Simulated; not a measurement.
B(SeMe2)H3 (C2H9BSe), relaxed as a singlet with RKS PBE0-D4/def2-SVP, starting from the GFN2-xTB geometry. Force threshold 0.02 eV/Å.

Start:

```
atom   x (Å)   y (Å)   z (Å)
  B1   0.835  -1.647  -0.005
 Se2  -0.036  -0.017   0.976
  C3  -1.713   0.144  -0.009
  C4   0.892   1.466   0.111
  H5  -1.512  -0.035  -1.064
  H6  -2.141   1.132   0.143
  H7  -2.391  -0.618   0.368
  H8   0.979   1.247  -0.951
  H9   0.346   2.393   0.275
 H10   1.884   1.535   0.553
 H11   0.162  -2.567   0.326
 H12   1.939  -1.681   0.430
 H13   0.756  -1.353  -1.153
```

(1) Estimate the energy that the relaxation releases and the steps that it takes.

(2) Does the start keep its bonding and symmetry?

(3) Predict the relaxed structure.

Results:

(1) 0.07 eV, in 6 steps; 9 s on 4 threads of Arm Neoverse V2 on a shared host. No frequencies were taken in this run, so the end may be a saddle point.

(2) By distances, no bond broke or formed. The bond that changes most is B1–H12, from 1.19 to 1.22 Å (atoms count from 1). Point group Cs at the start, Cs at the end, both within 0.05 Å.

(3) 
```xyz
13

B     0.8263   -1.6343    0.0174
Se   -0.0428   -0.0031    0.9512
C    -1.7052    0.1460   -0.0248
C     0.8894    1.4596    0.0969
H    -1.4929    0.0683   -1.0993
H    -2.2037    1.0931    0.2193
H    -2.3323   -0.6994    0.2869
H     0.9051    1.2844   -0.9869
H     0.4041    2.4130    0.3432
H     1.9164    1.4502    0.4845
H     0.1264   -2.5603    0.3983
H     1.9535   -1.6391    0.4882
H     0.7557   -1.3784   -1.1749
```
Bond lengths: 2 × C–Se 1.93 Å; 1 × B–Se 2.07 Å; 6 × C–H 1.10 Å; 3 × B–H 1.22 Å.
